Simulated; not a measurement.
Polarisabilities and homonuclear dispersion coefficients (atomic units). Method: scalar-relativistic Kohn-Sham, LDA (Slater exchange, Perdew-Wang correlation), spin-polarised, spherical densities, finite nucleus; open shells are filled with parallel spins first; Fermi nuclear charge, rms radius of each element as measured or else 0.836 A^(1/3) + 0.57 fm; computed with a radial shooting solver on a logarithmic mesh with Libxc functionals. Response by self-consistent Sternheimer equations with the Hartree and adiabatic LDA kernel, the relativistic mass of each level held fixed and spin-orbit coupling left out. For heavy and open-shell atoms this level of theory can miss by tens of per cent. "Uncoupled" leaves out the induced potential. Quadrupole and octupole values are given only where no p, d or f shell is open.

species,configuration,alpha1 (bohr^3),"alpha1, uncoupled",C6,recommended alpha1
Mn,[Ar] 3d5 4s2,65.72,119.0,606.4,68 +/- 9
Mn+,[Ar] 3d5 4s1,26.26,37.19,135.1,-
Mn2+,[Ar] 3d5,4.192,5.109,12.44,-
Mn3+,[Ar] 3d4,2.082,2.619,5.211,-
Mn4+,[Ar] 3d3,1.292,1.718,2.761,-
Mn5+,[Ar] 3d2,0.9293,1.316,1.692,-
Mn6+,[Ar] 3d1,0.7377,1.113,1.143,-

Recommended values: Schwerdtfeger and Nagle, table of static dipole polarisabilities (2023 update), measured or computed.

Cost: 7 timed runs behind this needed 0.83 to 5.2 s of wall time each (median 0.89 s), on one thread (processor not recorded).
